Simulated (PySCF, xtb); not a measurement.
In(Cl)2(OH)(SH2) (Cl2H3InOS), SMILES S.[OH][In]([Cl])[Cl] (of its parts, which are bonded in the computed structure), neutral, multiplicity 1. The values are those of a single conformer.

Harmonic wavenumbers (cm⁻¹) from GFN2-xTB (xtb) at its own minimum, in rising order: 36, 68, 75, 83, 119, 139, 181, 213, 281, 323, 403, 412, 452, 685, 1106, 2400, 2410, 3670.

Problem. What does B3LYP-D3(BJ)/def2-SVP (PySCF) give at its own minimum? (An estimate is asked for; the answer gives what the named calculation found.)

Solution. 50, 66, 76, 94, 132, 148, 185, 207, 339, 374, 453, 521, 579, 803, 1190, 2583, 2671, 3834. Paired by order, the mean absolute difference is 70 cm⁻¹ and the zero-point energies are 18.7 and 20.4 kcal/mol.
